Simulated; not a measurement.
`CO[SiH](F)Cl` + CH₃NH₂ → `CN[SiH](F)OC` + HCl at 700 K and 1 bar (ligand exchange at the Si–Cl bond).

Program: an electronic-structure code. Geometries: PBE0-D4/def2-TZVP. ΔE: electronic, gas phase. CBS: MP2 limit from def2 TZ/QZ plus the TZ coupled-cluster correction, frozen cores. This one scheme is used for every species. One conformer a species, not always the lowest.

```
       species  CCSD(T)/CBS energy (Eh)  H − E (kJ/mol)  S (J/(mol·K))
`CO[SiH](F)Cl`               -964.44325           219.0          453.7
        CH₃NH₂                -95.75281           207.6          296.6
`CN[SiH](F)OC`               -599.80104           383.6          534.1
           HCl               -460.38127            38.4          211.8
```

H − E and S are ideal-gas, rigid-rotor, harmonic terms from PBE0-D4/def2-TZVP, for one conformer and one mirror image of each species. 1 Eh = 2625.50 kJ/mol, R = 8.31446 J/(mol·K).

Problem. By hand: ΔE, ΔH, ΔS and ΔG.

Solution. ΔE = (-599.80104) + (-460.38127) − (-964.44325) − (-95.75281) = 0.01375 Eh = 36.1 kJ/mol. Δ(H − E) = 383.6 + 38.4 − 219.0 − 207.6 = -4.6, so ΔH = 31.5 kJ/mol. ΔS = 534.1 + 211.8 − 453.7 − 296.6 = -4.4 J/(mol·K). ΔG = 31.5 − 700 × (-4.4)/1000 = 34.6 kJ/mol.

Problem. By hand: the equilibrium constant, and the temperature at which ΔG would vanish if ΔH and ΔS stayed fixed.

Solution. log₁₀ K = −ΔG/(RT ln 10) = -2.6. ΔH and −TΔS have one sign here, so there is no such temperature. One of them is within its doubt of zero, so this could turn.

The number of gas molecules stays the same, so ΔS is small and ΔH decides. A doubt of 5 kJ/mol in ΔE shifts log₁₀ K by 0.4 here. Other conformers and mirror images would add mixing entropy, several J/(mol·K) or more a flexible species. These are equilibria of isolated gas molecules and say nothing of rates. Largest T1 diagnostic: 0.011 (customary marks: 0.02 for closed shells, 0.045 for open ones).

Wall times of runs on species here (2 to 14 atoms): PBE0-D4/def2-TZVP relaxation (4 runs), 0.65 to 35 s each on 2 to 4 threads, plus one NVIDIA H100 GPU for one of the runs; PBE0-D4/def2-TZVP vibrational analysis (4 runs), 1.5 to 93 s each on 2 to 4 threads, plus one NVIDIA H100 GPU for one of the runs. They ran on AMD EPYC 7R13 or Intel Xeon 6975P-C (where recorded). Some hosts and some GPUs were shared, so the times are rough. The program was a development build.
